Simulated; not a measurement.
Results of a calculation; reference values are marked as such.
Ra3+, configuration [Hg] 6p5. Level of theory: Dirac Kohn-Sham, PBEsol, spin-unpolarised, spherical densities, finite nucleus; open shells fill j = l - 1/2 first; Fermi nuclear charge, rms radius 5.7211 fm (a radial shooting solver on a logarithmic mesh with Libxc functionals).

Normalised radial functions P(r) = r R(r) (large component), r in bohr:

r,5p1/2,5d3/2,5d5/2
0.0005715,0.0113,0.0000,0.0000
0.0006653,0.0130,0.0000,0.0000
0.0007746,0.0150,0.0000,0.0000
0.000909,0.0175,0.0000,0.0000
0.001058,0.0202,0.0001,0.0000
0.001232,0.0234,0.0001,0.0000
0.001434,0.0271,0.0001,0.0000
0.001683,0.0318,0.0002,0.0000
0.001959,0.0371,0.0002,0.0001
0.002281,0.0435,0.0003,0.0001
0.002655,0.0510,0.0004,0.0002
0.003091,0.0600,0.0006,0.0003
0.003628,0.0714,0.0009,0.0004
0.004223,0.0842,0.0013,0.0007
0.004916,0.0995,0.0019,0.0010
0.005723,0.1176,0.0027,0.0016
0.006716,0.1398,0.0040,0.0024
0.007819,0.1644,0.0057,0.0037
0.009103,0.1924,0.0082,0.0055
0.0106,0.2236,0.0118,0.0083
0.01234,0.2574,0.0169,0.0123
0.01448,0.2945,0.0245,0.0185
0.01685,0.3288,0.0346,0.0270
0.01962,0.3591,0.0486,0.0390
0.02284,0.3808,0.0676,0.0556
0.0268,0.3879,0.0942,0.0794
0.0312,0.3727,0.1271,0.1094
0.03633,0.3288,0.1683,0.1476
0.04229,0.2504,0.2177,0.1945
0.04923,0.1348,0.2738,0.2491
0.05777,-0.0230,0.3359,0.3112
0.06726,-0.1938,0.3903,0.3681
0.0783,-0.3607,0.4296,0.4130
0.09115,-0.4898,0.4400,0.4325
0.107,-0.5418,0.4032,0.4089
0.1245,-0.4763,0.3099,0.3303
0.145,-0.2849,0.1555,0.1904
0.1688,0.0118,-0.0500,-0.0040
0.1965,0.3523,-0.2785,-0.2285
0.2306,0.6540,-0.4939,-0.4506
0.2684,0.7804,-0.6181,-0.5924
0.3125,0.6784,-0.6149,-0.6157
0.3638,0.3422,-0.4604,-0.4916
0.4269,-0.1859,-0.1487,-0.2083
0.497,-0.7192,0.2364,0.1603
0.5786,-1.1413,0.6299,0.5520
0.6735,-1.3531,0.9507,0.8860
0.7841,-1.3285,1.1366,1.0963
0.9202,-1.1024,1.1605,1.1502
1.071,-0.7973,1.0405,1.0553
1.247,-0.5007,0.8329,0.8640
1.452,-0.2717,0.5978,0.6348
1.704,-0.1207,0.3739,0.4077
1.983,-0.0468,0.2119,0.2375
2.309,-0.0150,0.1052,0.1217
2.688,-0.0038,0.0450,0.0539
3.129,-0.0008,0.0162,0.0202
3.672,-0.0001,0.0045,0.0059
4.275,0.0000,0.0011,0.0014
4.977,0.0000,0.0002,0.0003
5.794,0.0000,0.0000,0.0000
6.799,0.0000,0.0000,0.0000
7.915,0.0000,0.0000,0.0000
9.215,0.0000,0.0000,0.0000

5p1/2: eigenvalue -212.40 eV, 3 radial nodes at r = 0.0565, 0.168, 0.405 bohr, <r> = 0.768 bohr, 90 % of the charge inside 1.10 bohr. 5d3/2: eigenvalue -96.203 eV, 2 radial nodes at r = 0.163, 0.454 bohr, <r> = 0.977 bohr, 90 % of the charge inside 1.43 bohr. 5d5/2: eigenvalue -90.622 eV, 2 radial nodes at r = 0.168, 0.467 bohr, <r> = 1.01 bohr, 90 % of the charge inside 1.48 bohr.

Time and hardware: the calculation behind this took 0.2 s (wall time) on one thread (processor not recorded).
